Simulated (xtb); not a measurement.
xtb input:

```bash
xtb mol.xyz --gfn 2 --sp --chrg 1 --uhf 1
```
mol.xyz:
```
3

Sn     0.01039522     0.00251380     0.47326224
Cl     1.25327941     1.52348784    -0.73194987
Cl    -1.28385359    -1.53088138    -0.65999790
```

Which total energy does the run end on?

-10.82717 Eh (GFN2-xTB).
